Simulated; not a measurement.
Consider the ligand exchange at a Ge–N bond: `C[O][Ge]([CH3])([NH2])[Cl]` + `C[SeH]` → `C[O][Ge]([CH3])([Cl])[Se]C` + NH₃.

Computed with an electronic-structure code on PBE0-D4/def2-TZVP structures; ΔE is electronic, products minus reactants. CBS: MP2 limit from def2 TZ/QZ plus the TZ coupled-cluster correction, frozen cores. This one scheme is used for every species. Functionals use def2-TZVPP. B3LYP here is the variant with VWN-RPA as its local correlation; programs differ in this. For Ge, Se outer-core shells are correlated without core-valence functions, which leaves a few kJ/mol of doubt a bond. Scalar relativity is left out up to krypton. One conformer a species, not always the lowest.

CCSD(T)/CBS gives -12.4 kcal/mol.

**Question.** Another level gave -12.9 kcal/mol. Which?
A. CCSD/def2-TZVPP
B. ωB97M-V/def2-TZVPP
C. B3LYP-D4/def2-TZVPP
D. HF/def2-TZVPP

**Answer.** C. B3LYP-D4 -12.9, ωB97M-V -11.4, HF/def2-TZVPP -7.5, CCSD/def2-TZVPP -10.2 kcal/mol.

Largest T1 diagnostic among the species: 0.010.

In def2-TZVPP, CCSD(T) changes the Hartree–Fock value by −3.7 kcal/mol (the triples alone add −0.9 kcal/mol) and MP2 changes it by −5.3 kcal/mol. The D4 term adds −2.7 kcal/mol with B3LYP and −1.5 kcal/mol with PBE0; it sums over pairs of atoms, weighted by their polarisabilities, and B3LYP, whose exchange is more repulsive, gets the larger term.

CCSD(T)/CBS has its own doubt, a few kJ/mol and more with outer-core shells, so smaller differences from it don't rank the levels.

Wall-clock times of runs on species here (4 to 16 atoms): PBE0-D4/def2-TZVPP single point (4 runs), 0.46 to 13 s each on 2 to 4 threads, plus one NVIDIA H100 GPU for 2 of the runs; PBE0-D4/def2-TZVP vibrational analysis (3 runs), 7.5 s to 20 min each on 2 to 4 threads, plus one NVIDIA H100 GPU for one of the runs. The processor was AMD EPYC 7R13 (where recorded). Some hosts and some GPUs were shared, and the program was a development build.
